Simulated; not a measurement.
Es43+, 56 electrons, occupied as [Kr] 4d10 4f10.

Method: scalar-relativistic Kohn-Sham, LDA (Slater exchange, Perdew-Wang correlation), spin-polarised, spherical densities, finite nucleus; open shells are filled with parallel spins first (spin-orbit coupling, left out, can overturn this in heavy ions); Fermi nuclear charge, rms radius 5.85 fm (estimated from 0.836 A^(1/3) + 0.57 fm); computed with a radial shooting solver on a logarithmic mesh with Libxc functionals.

Energy parts (hartree):
total: -32707.8285
kinetic: 39934.7854
electron-nucleus: -80447.2184
Hartree: 8258.4698
exchange-correlation: -453.8653

Orbitals (lengths in bohr, moments of r in powers of bohr; <r^-3> diverges for s and p1/2):
[
 {"orbital": "1s up", "occ.": "1", "eigenvalue (hartree)": "-5167.224", "<r>": "0.01221", "<r^-3>": "-", "<r^4>": "1.314e-07"},
 {"orbital": "1s down", "occ.": "1", "eigenvalue (hartree)": "-5167.225", "<r>": "0.01221", "<r^-3>": "-", "<r^4>": "1.314e-07"},
 {"orbital": "2s up", "occ.": "1", "eigenvalue (hartree)": "-1044.917", "<r>": "0.05116", "<r^-3>": "-", "<r^4>": "0.00001730"},
 {"orbital": "2s down", "occ.": "1", "eigenvalue (hartree)": "-1044.902", "<r>": "0.05116", "<r^-3>": "-", "<r^4>": "0.00001729"},
 {"orbital": "2p up", "occ.": "3", "eigenvalue (hartree)": "-856.3634", "<r>": "0.04872", "<r^-3>": "65330", "<r^4>": "0.00001704"},
 {"orbital": "2p down", "occ.": "3", "eigenvalue (hartree)": "-856.3495", "<r>": "0.04871", "<r^-3>": "65340", "<r^4>": "0.00001704"},
 {"orbital": "3s up", "occ.": "1", "eigenvalue (hartree)": "-315.1415", "<r>": "0.1319", "<r^-3>": "-", "<r^4>": "0.0006011"},
 {"orbital": "3s down", "occ.": "1", "eigenvalue (hartree)": "-314.9110", "<r>": "0.1319", "<r^-3>": "-", "<r^4>": "0.0006001"},
 {"orbital": "3p up", "occ.": "3", "eigenvalue (hartree)": "-263.5470", "<r>": "0.1377", "<r^-3>": "16430", "<r^4>": "0.0007560"},
 {"orbital": "3p down", "occ.": "3", "eigenvalue (hartree)": "-263.2987", "<r>": "0.1376", "<r^-3>": "16460", "<r^4>": "0.0007546"},
 {"orbital": "3d up", "occ.": "5", "eigenvalue (hartree)": "-223.9019", "<r>": "0.1256", "<r^-3>": "1701", "<r^4>": "0.0005854"},
 {"orbital": "3d down", "occ.": "5", "eigenvalue (hartree)": "-223.7025", "<r>": "0.1255", "<r^-3>": "1703", "<r^4>": "0.0005837"},
 {"orbital": "4s up", "occ.": "1", "eigenvalue (hartree)": "-125.0913", "<r>": "0.2775", "<r^-3>": "-", "<r^4>": "0.01062"},
 {"orbital": "4s down", "occ.": "1", "eigenvalue (hartree)": "-124.7675", "<r>": "0.2777", "<r^-3>": "-", "<r^4>": "0.01065"},
 {"orbital": "4p up", "occ.": "3", "eigenvalue (hartree)": "-107.6369", "<r>": "0.2988", "<r^-3>": "4852", "<r^4>": "0.01460"},
 {"orbital": "4p down", "occ.": "3", "eigenvalue (hartree)": "-107.3391", "<r>": "0.2991", "<r^-3>": "4838", "<r^4>": "0.01465"},
 {"orbital": "4d up", "occ.": "5", "eigenvalue (hartree)": "-92.24660", "<r>": "0.3035", "<r^-3>": "478.8", "<r^4>": "0.01650"},
 {"orbital": "4d down", "occ.": "5", "eigenvalue (hartree)": "-91.95335", "<r>": "0.3039", "<r^-3>": "477.0", "<r^4>": "0.01658"},
 {"orbital": "4f up", "occ.": "7", "eigenvalue (hartree)": "-77.30272", "<r>": "0.2851", "<r^-3>": "115.3", "<r^4>": "0.01391"},
 {"orbital": "4f down", "occ.": "3", "eigenvalue (hartree)": "-76.96171", "<r>": "0.2855", "<r^-3>": "115.0", "<r^4>": "0.01404"}
]

The highest occupied level is 4f down at -2094.2 eV. The electron density at the nucleus is 1.247e+07 e/bohr^3 (large components only). Summed over all electrons, <r^2> = 3.146 bohr^2, which gives a Langevin (diamagnetic) susceptibility term of -2.49 x 10^-6 cm^3/mol. Spin moment in Bohr magnetons: 4. The density falls to 0.001 e/bohr^3 at r = 0.93 bohr.

The calculation behind this took 0.21 s (wall time) on one thread (processor not recorded).
